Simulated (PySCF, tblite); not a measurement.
A database entry of computed molecular properties. Lists by class give the value and the number of equivalent atoms.

```json
{
 "formula": "C8H9O",
 "smiles": "C=CC1=CC(=O)CC[CH]1",
 "charge": 0,
 "multiplicity": 2,
 "geometry_level": "GFN2-xTB",
 "atoms_angstrom": [
  ["C", 2.743, -1.033, 0.555],
  ["C", 2.037, -0.705, -0.518],
  ["C", 0.643, -0.256, -0.517],
  ["C", 0.178, 0.473, -1.622],
  ["C", -1.115, 1.094, -1.662],
  ["O", -1.563, 1.64, -2.66],
  ["C", -1.875, 1.092, -0.344],
  ["C", -1.651, -0.183, 0.463],
  ["C", -0.222, -0.576, 0.503],
  ["H", 3.772, -1.339, 0.48],
  ["H", 2.334, -0.994, 1.551],
  ["H", 2.506, -0.725, -1.493],
  ["H", 0.802, 0.584, -2.496],
  ["H", -2.936, 1.256, -0.539],
  ["H", -1.505, 1.952, 0.225],
  ["H", -2.042, -0.066, 1.477],
  ["H", -2.218, -1.006, 0.004],
  ["H", 0.104, -1.205, 1.316]
 ],
 "electronic_structure_code": "PySCF",
 "results": {
  "GFN2-xTB geometry": {
   "point_group": "C1",
   "rotational_constants_GHz": [3.329, 1.146, 0.881]
  },
  "GFN2-xTB harmonic vibrations, gas phase": {
   "strongest_ir_bands_cm-1_km_per_mol_modes": [
    [1228.3, 50.7, 1],
    [1260.3, 54.3, 1],
    [1424.7, 25.5, 1],
    [1649.9, 431.0, 1],
    [2966.5, 25.9, 1],
    [3132.3, 36.8, 1]
   ],
   "zpe_kcal_per_mol": 89.7
  },
  "UKS B3LYP, pcH-1 on C H O, non-relativistic, mean-field spin-orbit, GIAO": {
   "g_iso": 2.00391,
   "g_tensor": [2.00217, 2.0037, 2.00586],
   "s2": 0.783,
   "a_iso_by_class_MHz": [
    ["1H", 53.3, 2],
    ["13C", 50.6, 1],
    ["13C", 45.2, 1],
    ["13C", -41.0, 1],
    ["1H", -38.3, 1]
   ],
   "spin_populations_mulliken_by_atom": [-0.07, 0.05, -0.22, 0.57, -0.07, 0.18, 0.01, -0.05, 0.6, 0.0, 0.0, 0.0, -0.02, 0.0, 0.0, 0.01, 0.04, -0.03]
  }
 }
}
```

The rotational constants make it an asymmetric top with κ = (2B − A − C)/(A − C) = -0.78, nearer the prolate limit (−1). ⟨S²⟩ is 0.033 above the pure-spin value S(S + 1) = 0.75. The zero-point energy, half the sum of the 48 harmonic wavenumbers, equals 31370 cm⁻¹ or 375 kJ/mol. g_iso is shifted by about +1590 ppm from the free-electron value 2.002319; the principal values span 0.0037. With B = h/(8π²I), that is 505.379 GHz u Å² over I, the principal moments of inertia are 151.8, 441.0 and 573.7 u Å² (most abundant isotopes).

 In GFN2-xTB open shells enter through the occupations alone, without spin polarisation, so single modes can be far off. Hyperfine couplings depend on the geometry, which wasn't re-optimised at a DFT level. The unpaired spin is shared among atoms: the largest Mulliken spin population is 0.60. Couplings of like nuclei are plain means over topologically equivalent atoms, as if these changed places fast (by rotation of a methyl-like group, say); in this geometry the members of some sets differ.

The values belong to the conformer `[CH2:1]=[CH:2][C:3]1=[CH:4][C:5](=[O:6])[CH2:7][CH2:8][CH:9]1`: C1–C2–C3–C4 159°.

Wall time with 18 atoms in the input: PySCF, 83 s, on one thread of AMD EPYC 7B13. The hosts were shared with other jobs.
